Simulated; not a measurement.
Reactions of `[F][Ti]([F])([F])[Cl]`.

Program: an electronic-structure code. Geometries: PBE0-D4/def2-TZVP. ΔE: electronic, gas phase. CCSD(T)/CBS is the MP2 limit (def2-TZVPP, def2-QZVPP) plus CCSD(T) − MP2 in def2-TZVPP, frozen cores. This one scheme is used for every species. Double bonds are as drawn, so ΔE can hold a change between cis and trans. Functionals use def2-TZVPP. def2 core potentials past Kr. For Br, Ge, I, Se, Ti outer-core shells are correlated without core-valence functions, which leaves a few kJ/mol of doubt a bond. Scalar relativity is left out up to krypton. Each species was taken in one conformer, which may not be the lowest.

```
                                                                                                                                                   reaction  CCSD(T)/CBS(def2) (eV)
                                                                        `[F][Ti]([F])([F])[Cl]` + `[SH][Ge][Br]` → `[F][Ti]([F])([SH])[Cl]` + `[F][Ge][Br]`                    0.56
                                                                        `[F][Ti]([F])([F])[Cl]` + `C[S][Zn][S]C` → `C[S][Ti]([F])([F])[Cl]` + `C[S][Zn][F]`                       ?
                                                                                                `[F][Ti]([F])([F])[Cl]` + HI → `[F][Ti]([F])([F])[I]` + HCl                       ?
                                                                                `[F][Ti]([F])([F])[Cl]` + `C/C=N/C` → `[CH3][Ti]([F])([F])[Cl]` + `C/N=C\F`                    1.99
                                                                                              `[F][Ti]([F])([F])[Cl]` + H₂O → `[OH][Ti]([F])([F])[F]` + HCl                    0.20
                                                                `[F][Ti]([F])([F])[Cl]` + `[SiH3][SiH2][SeH]` → `[F][Ti]([F])([Cl])[SeH]` + `F[SiH2][SiH3]`                    0.03
                                                                            `[F][Ti]([F])([F])[Cl]` + `OC[SiH2]Br` → `[F][Ti]([F])([F])[Br]` + `OC[SiH2]Cl`                   -0.01
`[F][Ti]([F])([F])[Cl]` + `CC1=CC(C(F)(F)F)=[O+][Ti-]([Cl])([Cl])([Cl])[O]1` → `CC1=CC(C(F)(F)F)=[O+][Ti-]([F])([F])([Cl])[O]1` + `[F][Ti]([Cl])([Cl])[Cl]`                   -0.11
                                                                                     `[F][Ti]([F])([F])[Cl]` + `FC#CS` → `[F][Ti]([F])([SH])[Cl]` + `FC#CF`                       ?
                                                                      `[F][Ti]([F])([F])[Cl]` + `C[SiH](F)[SeH]` → `[F][Ti]([F])([Cl])[SeH]` + `C[SiH](F)F`                   -0.31
```

Fill in the missing values. (An estimate is asked.)

Computed: `[F][Ti]([F])([F])[Cl]` + `C[S][Zn][S]C` → `C[S][Ti]([F])([F])[Cl]` + `C[S][Zn][F]`: +0.72 eV; `[F][Ti]([F])([F])[Cl]` + HI → `[F][Ti]([F])([F])[I]` + HCl: +0.08 eV; `[F][Ti]([F])([F])[Cl]` + `FC#CS` → `[F][Ti]([F])([SH])[Cl]` + `FC#CF`: +1.90 eV.

Largest T1 diagnostic: 0.025, for `[F][Ti]([F])([SH])[Cl]`, so its coupled-cluster energy is less sure.

Wall times of runs on species here (2 to 18 atoms): CCSD(T)/def2-QZVPP single point (5 runs), 0.95 s to 2.6 min each on 2 to 3 threads, plus one NVIDIA H100 GPU for one of the runs; PBE0-D4/def2-TZVPP single point (28 runs), 0.2 to 8.5 s each on 2 to 11 threads, plus one NVIDIA H100 GPU for 4 of the runs; MP2/def2-QZVPP single point (21 runs), 4.9 to 85 s each on 2 to 11 threads, plus one NVIDIA H100 GPU for 2 of the runs; PBE0-D4/def2-TZVP relaxation (28 runs), 0.65 to 57 s each on 2 to 11 threads, plus one NVIDIA H100 GPU for 4 of the runs; PBE0-D4/def2-TZVP vibrational analysis (26 runs), 0.8 s to 3.1 min each on 2 to 4 threads, plus one NVIDIA H100 GPU for 2 of the runs; CCSD(T)/def2-TZVPP single point (26 runs), 0.25 s to 5.1 min each on 2 to 11 threads, plus one NVIDIA H100 GPU for 4 of the runs. They ran on various AMD EPYC, Arm Neoverse and Intel Xeon processors (where recorded). Some hosts and some GPUs were shared with other jobs. The program was a development build.
